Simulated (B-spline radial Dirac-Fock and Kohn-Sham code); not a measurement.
Ra²⁺: non-radiative channels of the N3 vacancy

System: radium as Ra²⁺ in the configuration [Xe] 4f14 5d10 6s2 6p6.

The run's input, task.json:

```json
{"items": [{
  "Z": 88,
  "q": 2,
  "cfg": [[1, 0, 2], [2, 0, 2], [2, 1, 6], [3, 0, 2], [3, 1, 6], [3, 2, 10], [4, 0, 2], [4, 1, 6], [4, 2, 10], [4, 3, 14], [5, 0, 2], [5, 1, 6], [5, 2, 10], [6, 0, 2], [6, 1, 6]],
  "A": 226,
  "rrms": 5.7211,
  "do": ["binding", "quiet", "decay"],
  "holes": ["K", "L1", "L2", "L3", "M1", "M2", "M3", "M4", "M5", "N1", "N2", "N3", "N4", "N5", "N6", "N7"]
}]}
```

Command: `python xray_run.py task.json out`

Method: independent-particle radiative and Coulomb Auger rates from relativistic LDA hole-state orbitals, with Dirac-Fock energies. Computed with an atomic code on a B-spline grid. Kinetic energies are configuration averages from the vacuum level; the two-hole energies are estimated from single-hole states.

```
transition  kinetic energy (eV)  width (meV)  share (%)
   N3-N5O2                32.31         1140       12.7
   N3-N4O3                39.63          481        5.4
   N3-N5O3                73.10         1340       15.0
   N3-N4O5                135.6          253        2.8
   N3-N5O4                162.8         1110       12.4
   N3-N5O5                169.2         1330       14.9
   N3-N5P1                207.5          195        2.2
   N3-N5P3                233.5          185        2.1
   N3-N6O3                394.1          492        5.5
   N3-N7O3                402.1          599        6.7
```

Coster-Kronig rates are the weakest part of this model and often come out 1.5 to 2.5 times too large. The listed channels hold 80 % of the non-radiative rate. Summed by principal shells, of 8.96 eV in all: NNO 84.5 %, NNP 9.5 %, NOO 4.0 %, NNN 1.3 %, NOP 0.7 %.
